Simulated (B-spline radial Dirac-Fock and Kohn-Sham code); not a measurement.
Internal conversion coefficients of Th at 14.5 keV

Z = 90 (thorium), transition energy 14.5 keV. These are calculated numbers from a radial atomic solver; the model is a Dirac-Hartree-Slater potential of the neutral atom with a Latter tail (no hole, which puts coefficients of high multipoles low close above an edge), finite nucleus with surface currents. The K shell is not open to conversion at this energy. Subshells that would emit electrons below 1 keV are left out.

Input of the calculation (task.json; shells as n, l, electrons):

```json
{"items": [{
  "Z": 90,
  "q": 0,
  "cfg": [[1, 0, 2], [2, 0, 2], [2, 1, 6], [3, 0, 2], [3, 1, 6], [3, 2, 10], [4, 0, 2], [4, 1, 6], [4, 2, 10], [4, 3, 14], [5, 0, 2], [5, 1, 6], [5, 2, 10], [6, 0, 2], [6, 1, 6], [6, 2, 2], [7, 0, 2]],
  "A": 232,
  "rrms": 5.7848,
  "do": "conversion",
  "gamma": [14.5],
  "edges": {"M1": 5182.0, "M2": 4830.0, "M3": 4046.0, "M4": 3491.0, "M5": 3332.0, "N1": 1330.0, "N2": 1168.0, "N3": 966.4, "N4": 712.1, "N5": 675.2, "N6": 342.4, "N7": 333.1, "O1": 290.0, "O2": 229.0, "O3": 182.0, "O4": 92.5, "O5": 85.4}
}]}
```

Launch: `python xray2_run.py task.json out`

| subshell | electron energy (keV) | E4 | E5 | M1 | M2 | M4 |
| --- | --- | --- | --- | --- | --- | --- |
| M1 | 9.32 | 542000 | 1.39e+07 | 184 | 55100 | 2.16e+08 |
| M2 | 9.67 | 2.23e+08 | 9.49e+09 | 23.3 | 2410 | 4.01e+06 |
| M3 | 10.45 | 2.09e+08 | 8.18e+09 | 1.49 | 37000 | 9.75e+09 |
| M4 | 11.01 | 8.08e+08 | 1.74e+11 | 0.246 | 691 | 7.45e+07 |
| M5 | 11.17 | 1.00e+09 | 1.91e+11 | 0.127 | 33.2 | 3.79e+09 |
| N1 | 13.17 | 400000 | 1.82e+07 | 50.0 | 15700 | 9.68e+07 |
| N2 | 13.33 | 9.00e+07 | 5.57e+09 | 6.28 | 730 | 2.33e+06 |
| N3 | 13.53 | 7.49e+07 | 3.90e+09 | 0.393 | 10100 | 3.11e+09 |
| N4 | 13.79 | 2.61e+08 | 6.62e+10 | 0.0676 | 209 | 2.84e+07 |
| N5 | 13.82 | 3.20e+08 | 7.10e+10 | 0.0342 | 9.82 | 1.20e+09 |
| N6 | 14.16 | 1.27e+06 | 4.30e+09 | 0.00215 | 0.316 | 2.16e+06 |
| N7 | 14.17 | 3.04e+06 | 6.04e+09 | 0.00162 | 0.114 | 2.38e+06 |
| total |  | 3.16e+09 | 5.71e+11 | 284 | 130000 | 1.95e+10 |

Question: For a pure M2 transition, what fraction of decays emits a photon?

Answer: 1/(1 + α) = 7.70e-06 with the total α = 130000; the total includes the outer subshells that are not listed.
